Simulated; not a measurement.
[Al(SCN)(H2O)5]2+ (CH10AlNO5S²⁺). Charge 2, multiplicity 1. Geometry PBE-D4/def2-SVP, basis def2-TZVP.

```json
{"run": "A", "HOMO (eV)": "-15.09", "LUMO (eV)": "-8.93"}
{"run": "B", "HOMO (eV)": "-16.34", "LUMO (eV)": "-8.06"}
{"run": "C", "HOMO (eV)": "-13.94", "LUMO (eV)": "-9.90"}
{"run": "D", "HOMO (eV)": "-14.15", "LUMO (eV)": "-9.32"}
{"run": "E", "HOMO (eV)": "-17.33", "LUMO (eV)": "-6.89"}
{"run": "F", "HOMO (eV)": "-14.11", "LUMO (eV)": "-10.05"}
```

Another isomer (singlet) lies 0.99 eV lower at PBE0-D4/def2-TZVP; other spin states weren't run for this one.

Task: The runs used CAM-B3LYP, LDA (SPW92), PBE, PBE0, r2SCAN, ωB97X-V. Estimate which is which.

Result: A PBE0 (25 % exact exchange); B CAM-B3LYP (range-separated); C PBE (0 % exact exchange); D r2SCAN (0 % exact exchange); E ωB97X-V (range-separated); F LDA (SPW92) (0 % exact exchange). Exact exchange lowers occupied and raises empty levels; among semilocal functionals meta-GGAs tend to open the gap a little, and such runs are hard to tell apart. The gap grows from 4.04 eV (PBE) to 10.44 eV (ωB97X-V).

Time and hardware: 6 timed runs behind this (inputs of 19 atoms) needed 2.8 to 19 s of wall time each (median 9.5 s), on 4 threads of Arm Neoverse V2. For example: PBE-D4/def2-TZVP single point, 5.5 s; wB97X-V/def2-TZVP single point, 19 s. This isn't a like-for-like benchmark. The hosts were shared, and the program was a development build.
